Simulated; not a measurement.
Reactions of FH$_{6}$NSSi$_{2}$ (`N[Si](F)([SiH3])S`).

Gas-phase electronic energies from the program, PBE0-D4/def2-TZVP geometries. CCSD(T)/CBS is the MP2 limit (def2-TZVPP, def2-QZVPP) plus CCSD(T) − MP2 in def2-TZVPP, frozen cores. This one scheme is used for every species. Double bonds are as drawn, so ΔE can hold a change between cis and trans. DFT in def2-TZVPP. def2 core potentials past Kr. For Br, Ge, Mg, Y outer-core shells are correlated without core-valence functions, which leaves a few kJ/mol of doubt a bond. Scalar relativity is left out up to krypton. Each species was taken in one conformer, which may not be the lowest. Close contacts that the SMILES don't draw, and that count in the energies: O···B 1.68 Å in `BC(N)=O`.

```csv
reaction,B2PLYP (kJ/mol),HF/CBS(def2) (kJ/mol),PBE-D4 (kJ/mol),r2SCAN-D4 (kJ/mol)
`N[Si](F)([SiH3])S` + `[CH3][MgH]` → `C[Si](F)([SiH3])S` + `[NH2][MgH]`,-13,-10,-13,-15
`N[Si](F)([SiH3])S` + NH₃ → `N[Si](N)(F)[SiH3]` + H₂S,-5,-15,7,0
`N[Si](F)([SiH3])S` + `BC(=O)O` → `O[Si](F)([SiH3])S` + `BC(N)=O`,-57,-37,-62,-63
`N[Si](F)([SiH3])S` + `F/C=C1/BN1` → `N[Si](F)(F)[SiH3]` + `S/C=C1/BN1`,-139,-150,-118,-130
`N[Si](F)([SiH3])S` + `[BH]1[SiH2][GeH2]1` → `N[SiH]([SiH3])S` + `F[SiH]1[BH][GeH2]1`,17,21,16,20
`N[Si](F)([SiH3])S` + `NB(N)Br` → `N[Si](N)(F)[SiH3]` + `NB(S)Br`,29,34,32,30
`N[Si](F)([SiH3])S` + `CN[SiH](O)O` → `CN([SiH3])[SiH](O)O` + `N[SiH](F)S`,-56,-65,-35,-50
`N[Si](F)([SiH3])S` + `C[N](C)[Y]([OH])[OH]` → `C[N](C)[Y]([OH])[O][SiH3]` + `N[SiH](F)S`,-127,-156,-93,-115
`N[Si](F)([SiH3])S` + `C=C(N)S` → `C=C(N)S[SiH3]` + `N[SiH](F)S`,-69,-75,-55,-65
`N[Si](F)([SiH3])S` + `CC=N` → `F[SiH]([SiH3])S` + `N=CCN`,140,139,133,141
```

Q: Give the CCSD(T)/CBS values in the same order. (An estimate is asked.)

A: Computed: -13, -2, -56, -140, 22, 28, -57, -122, -69, 142 kJ/mol.

Largest T1 diagnostic: 0.019, for `BC(=O)O`.

Wall times of runs on species here (3 to 17 atoms): PBE-D4/def2-TZVPP single point (28 runs), 0.2 to 4.3 s each on 2 to 4 threads, plus one NVIDIA H100 GPU for 3 of the runs; PBE0-D4/def2-TZVP vibrational analysis (21 runs), 2.9 s to 3.2 min each on 2 to 4 threads, plus one NVIDIA H100 GPU for one of the runs. They ran on various AMD EPYC, Arm Neoverse and Intel Xeon processors (where recorded). Some hosts and some GPUs were shared, and the program was a development build.
